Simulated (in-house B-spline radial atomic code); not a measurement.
Spin-orbit splittings of orbital energies (j = l + 1/2 less j = l - 1/2) and ratios of mean radii (lower j over upper j) along the 44-electron series, configuration [Kr] 4d8. Computed with a radial B-spline atomic code at the basis-set limit: Dirac-Hartree-Fock, average of the configuration, finite nuclei.

```json
{"ion": "Hg36+", "Z": "80", "splitting of 2p (eV)": "1949.69", "radius ratio of 2p": "0.86853", "splitting of 3p (eV)": "444.42", "radius ratio of 3p": "0.91799", "splitting of 4d (eV)": "26.867", "radius ratio of 4d": "0.98196"}
{"ion": "Tl37+", "Z": "81", "splitting of 2p (eV)": "2067.68", "radius ratio of 2p": "0.86478", "splitting of 3p (eV)": "473.17", "radius ratio of 3p": "0.91571", "splitting of 4d (eV)": "28.765", "radius ratio of 4d": "0.98152"}
{"ion": "Pb38+", "Z": "82", "splitting of 2p (eV)": "2191.7", "radius ratio of 2p": "0.86096", "splitting of 3p (eV)": "503.46", "radius ratio of 3p": "0.91337", "splitting of 4d (eV)": "30.76", "radius ratio of 4d": "0.98109"}
{"ion": "Bi39+", "Z": "83", "splitting of 2p (eV)": "?", "radius ratio of 2p": "?", "splitting of 3p (eV)": "?", "radius ratio of 3p": "?", "splitting of 4d (eV)": "?", "radius ratio of 4d": "?"}
{"ion": "Po40+", "Z": "84", "splitting of 2p (eV)": "2458.91", "radius ratio of 2p": "0.85309", "splitting of 3p (eV)": "569", "radius ratio of 3p": "0.90855", "splitting of 4d (eV)": "35.059", "radius ratio of 4d": "0.98018"}
{"ion": "At41+", "Z": "85", "splitting of 2p (eV)": "?", "radius ratio of 2p": "?", "splitting of 3p (eV)": "?", "radius ratio of 3p": "?", "splitting of 4d (eV)": "?", "radius ratio of 4d": "?"}
{"ion": "Rn42+", "Z": "86", "splitting of 2p (eV)": "2753.71", "radius ratio of 2p": "0.8449", "splitting of 3p (eV)": "641.68", "radius ratio of 3p": "0.90352", "splitting of 4d (eV)": "39.793", "radius ratio of 4d": "0.97925"}
{"ion": "Fr43+", "Z": "87", "splitting of 2p (eV)": "2912.3", "radius ratio of 2p": "0.84068", "splitting of 3p (eV)": "680.92", "radius ratio of 3p": "0.90092", "splitting of 4d (eV)": "42.333", "radius ratio of 4d": "0.97878"}
```

Task: Fill in the row of Bi39+.

Result: splitting of 2p (eV): 2322.01; radius ratio of 2p: 0.85706; splitting of 3p (eV): 535.38; radius ratio of 3p: 0.91099; splitting of 4d (eV): 32.857; radius ratio of 4d: 0.98064.

Task: Fill in the row of At41+.

Result: splitting of 2p (eV): 2602.73; radius ratio of 2p: 0.84903; splitting of 3p (eV): 604.41; radius ratio of 3p: 0.90606; splitting of 4d (eV): 37.37; radius ratio of 4d: 0.97972.

Task: With what power of Z does the column «splitting of 3p (eV)» change over this range?

Result: A fit of the logarithm of its size against log Z from Z = 80 to 87 has slope 5.09. An unscreened hydrogenic electron would give 4 at low Z; screening and relativity both raise the apparent power.

Timing: 8 timed runs behind this needed 0.47 to 0.77 s of wall time each (median 0.71 s), on one thread (processor not recorded).
